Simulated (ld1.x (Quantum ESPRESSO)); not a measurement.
**revPBE ultrasoft dataset for rhodium (Rh), scalar-relativistic all-electron reference.**

Rh (Z = 45), ultrasoft, made with ld1.x (Quantum ESPRESSO) 7.5 (revPBE, scalar-relativistic). Core [Kr], reference 4d8 5s0 5p0 (charge +1). Waves: 5s (bound, empty): rcut 1.75, rcutus 2.30 bohr; 5s channel at -0.1 Ry: rcut 1.75, rcutus 2.30 bohr; 5p (bound, empty): rcut 2.75, rcutus 3.80 bohr; 5p channel at -0.1 Ry: rcut 2.75, rcutus 3.80 bohr; 4d (bound): rcut 2.10, rcutus 2.35 bohr; 4d channel at 0.45 Ry: rcut 2.10, rcutus 2.35 bohr. Local part: all-electron potential smoothed inside 4.16 bohr (lloc = -1). Core correction: a·sin(br)/r model core, default radius (core density twice the valence density). Augmentation charge: built from norm-conserving waves at rcut, not smoothed further.

(1) Is the overlap operator S = 1 + Σ q|β⟩⟨β| positive definite (Bessel basis up to 400 Ry)?

A Bessel basis up to 400 Ry misses an occupied level by 0.16 Ry, so cutoffs and ghosts were not judged.

## Answers

(1) Yes: its lowest eigenvalue is 0.28 (p channel).

Its largest configuration-test error is -18 meV (4d8 5s1 5p0). Test run stopped at test 3 of 7 (negative rho), 1 before it not solved. Not counted: 4d7 5s0 5p0 (solver errors, printed error -403 eV).

Time and hardware: the run behind this needed 1.2 s on one thread (processor not recorded).
